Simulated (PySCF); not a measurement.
# What settings do to a single point of [Yb(HCS2)]2+

The sound run of [Yb(HCS2)]2+ (singlet in the valence; each metal's 4f electrons, 13 of them, lie in its core potential, out of spins and levels) uses PySCF 2.14.0, RKS r2SCAN, Yb lcecp-1-SVP with ECP59, S def2-SVP, C def2-SVP, H def2-SVP; non-relativistic Hamiltonian with scalar-relativistic core potentials where named; density fitting; no spin-orbit coupling, grid (50, 194), threshold 1e-8 Eh and 55 cycles, at the relaxed geometry:

```xyz
5

Yb    0.0000    0.0000   -0.3928
S     1.5649    0.0000    1.5510
S    -1.5649    0.0000    1.5510
C     0.0000    0.0000    2.2523
H     0.0000    0.0000    3.3623
```

There Yb1 has a Mulliken charge of 1.61 e and the dipole about the centre of mass is 1.68 D. Each run below changes one thing and starts from free metal ions and neutral atoms unless it says otherwise; with 55 cycles, smearing, a level shift and second-order steps follow where DIIS fails, and their cycles count. Energy shifts count from the sound run. On f atoms grids over 110 angular points are at least (60, 302).

```csv
change,outcome,cycles,energy shift (eV),largest force component (eV/Å),charge on Yb1 (e),dipole about the centre of mass (D)
"grid (99, 590)",converged,10,0.0283,0.01,1.61,1.68
"spin (2S) set to 1, limit 66 cycles",refused,–,–,–,–,–
threshold 1e-05,converged,9,0.0000,0.01,1.61,1.68
```

**Question.** One further run converged with energy shift (eV) 0.38, largest force component (eV/Å) 2.61, charge on Yb1 (e) 1.66, dipole about the centre of mass (D) 1.97. Which change was it?
A. all coordinates × 1.05
B. start from a density of up to 30 smeared cycles (not counted)
C. charge changed by +5, spin kept, limit 67 cycles

**Answer.** A.

**Question.** And the other changes listed?

**Answer.** 
```
                                                       change    outcome  cycles  energy shift (eV)  largest force component (eV/Å)  charge on Yb1 (e)  dipole about the centre of mass (D)
start from a density of up to 30 smeared cycles (not counted)  converged       7             0.0000                            0.01               1.61                                 1.68
             charge changed by +5, spin kept, limit 67 cycles    refused       –                  –                               –                  –                                    –
```

Forces carry noise of the integration grid, about 0.01 to 0.03 eV/Å.

No frequency check is given that shows the relaxed geometry to be a minimum. An lcecp potential fixes the number of 4f electrons, so in runs with it no electron can move into or out of that shell.

Timing: 6 of the runs behind this (PySCF; inputs of 5 atoms) took 3.7 to 21 s of wall time each (median 7.2 s), on 2 threads of Arm Neoverse V1. The hosts were shared with other jobs.
